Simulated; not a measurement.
Reactions of C10H22O, SMILES `CCCCCCCCCCO`.

Program: an electronic-structure code. Geometries: PBE0-D4/def2-TZVP. ΔE: electronic, gas phase. CBS: MP2 limit from def2 TZ/QZ plus the TZ coupled-cluster correction, frozen cores. This one scheme is used for every species. DFT in def2-TZVPP. One conformer a species, not always the lowest.

| reaction | MP2/CBS(def2) (kcal/mol) | ωB97X-V (kcal/mol) |
| --- | --- | --- |
| `CCCCCCCCCCO` + CH₄ → `CCCCCO` + `CCCCCC` | 2.7 | 2.0 |
| `CCCCCCCCCCO` + `CCCC` → `CCCCCCCCCCC` + `CCCO` | -0.3 | -0.3 |
| `CCCCCCCCCCO` + H₂ → `CCCCCCCCO` + `CC` | -13.2 | -15.1 |
| `CCCCCCCCCCO` + `CCO` → `CCCCCCCCO` + `CCCCO` | 0.0 | -0.4 |
| `CCCCCCCCCCO` + `B[SiH2]O` → `B[SiH2]OCC` + `CCCCCCCCO` | 11.0 | 7.9 |
| `CCCCCCCCCCO` + `CCCl` → `OCCCCl` + `CCCCCCCCC` | 1.9 | 1.8 |
| `CCCCCCCCCCO` + `OB(O)S` → `CCSB(O)O` + `CCCCCCCCO` | -1.0 | -0.7 |
| `CCCCCCCCCCO` + `FBS` → `OCB(F)S` + `CCCCCCCCC` | -4.2 | -4.9 |
| `CCCCCCCCCCO` + `CC` → `CCCCCCCCO` + `CCCC` | -0.3 | -0.6 |
| `CCCCCCCCCCO` + HCl → `CCCCl` + `CCCCCCCO` | 3.6 | 2.7 |

(1) Give the CCSD(T)/CBS values in the same order. (Best estimate.)

Largest T1 diagnostic: 0.014, for `FBS`.

## Answers

(1) Computed: 2.3, -0.3, -14.4, -0.4, 9.5, 1.9, -0.6, -4.5, -0.6, 3.5 kcal/mol.

Wall-clock times of runs on species here: PBE0-D4/def2-TZVP vibrational analysis (15 runs), 0.15 s to 3.8 min each. They ran on 2 to 4 threads of Arm Neoverse V1 or Arm Neoverse V2 (where recorded). Some shared hosts; development build.
